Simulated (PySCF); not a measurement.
Isomers of C4H12OSi2. Theory: TDDFT wB97X-D/def2-SVPD, vertical, gas phase, core orbitals frozen in the response in PySCF. Geometries: GFN2-xTB; one conformer of each isolated species. Triplets are in the Tamm–Dancoff approximation.

A. `CCO[SiH]1C[SiH2]C1`
B. `[SiH3]C[C@H]1CC[SiH2]O1`
C. `CC(C)(C=O)[SiH2][SiH3]`
D. `[SiH3]O[SiH]1CCCC1`

Lowest singlet levels (six at most, fewer where fewer were computed) with oscillator strengths:

1. 4.23 eV (f 0.002); 6.07 eV (f 0.041); 6.69 eV (f 0.008); 7.02 eV (f 0.003); 7.07 eV (f 0.025); 7.57 eV (f 0.010); T1 3.72 eV
2. 7.29 eV (f 0.006); 7.81 eV (f 0.027); 7.85 eV (f 0.039); 8.22 eV (f 0.019); 8.30 eV (f 0.047); 8.55 eV (f 0.033); T1 7.05 eV
3. 7.17 eV (f 0.001); 7.48 eV (f 0.004); 7.71 eV (f 0.010); 8.08 eV (f 0.008); 8.17 eV (f 0.084); 8.23 eV (f 0.017); T1 6.95 eV
4. 6.77 eV (f 0.010); 7.10 eV (f 0.000); 7.32 eV (f 0.057); 7.47 eV (f 0.044); 7.57 eV (f 0.005); 7.66 eV (f 0.134); T1 6.55 eV

Task: Match each spectrum to its molecule.

Result: 1 = C, 2 = B, 3 = D, 4 = A.
- A: S1 at 6.77 eV, HOMO→LUMO (83%); Löwdin shares by element: HOMO carbon 26% or more, silicon 26%, oxygen 18% (atoms not listed hold the other 31%); LUMO silicon 33%, carbon 21% or more (atoms not listed hold the other 46%); HOMO -9.40 and LUMO 1.84 eV.
- B: S1 at 7.29 eV, HOMO→LUMO (76%); Löwdin shares by element: HOMO oxygen 40%, carbon 11% or more, silicon 9% or more, hydrogen 7% or more (atoms not listed hold the other 32%); LUMO silicon 40%, hydrogen 16% or more (atoms not listed hold the other 44%); HOMO -9.81 and LUMO 1.99 eV.
- C: S1 at 4.23 eV, HOMO→LUMO (78%), HOMO-1→LUMO (14%); Löwdin shares by element: HOMO oxygen 36%, carbon 27% or more, silicon 9% or more (atoms not listed hold the other 28%); LUMO carbon 43% or more, oxygen 26%, silicon 9% or more (atoms not listed hold the other 22%); HOMO -9.31 and LUMO 0.55 eV.
- D: S1 at 7.17 eV, HOMO→LUMO (74%); Löwdin shares by element: HOMO carbon 41% or more, silicon 16% or more, oxygen 15% (atoms not listed hold the other 27%); LUMO silicon 48%, hydrogen 20% or more (atoms not listed hold the other 32%); HOMO -9.45 and LUMO 1.83 eV.
B and D have S1 within 0.13 eV of each other; their strongest listed levels stand at 8.30 eV (f 0.047) and 8.17 eV (f 0.084).

Cost: 4 timed runs behind this (TDDFT wB97X-D/def2-SVPD; inputs of 19 atoms) took 35 s to 2.8 min of wall time each, on one thread of Intel Xeon at 2.5 GHz (where recorded). Some hosts were shared with other jobs.
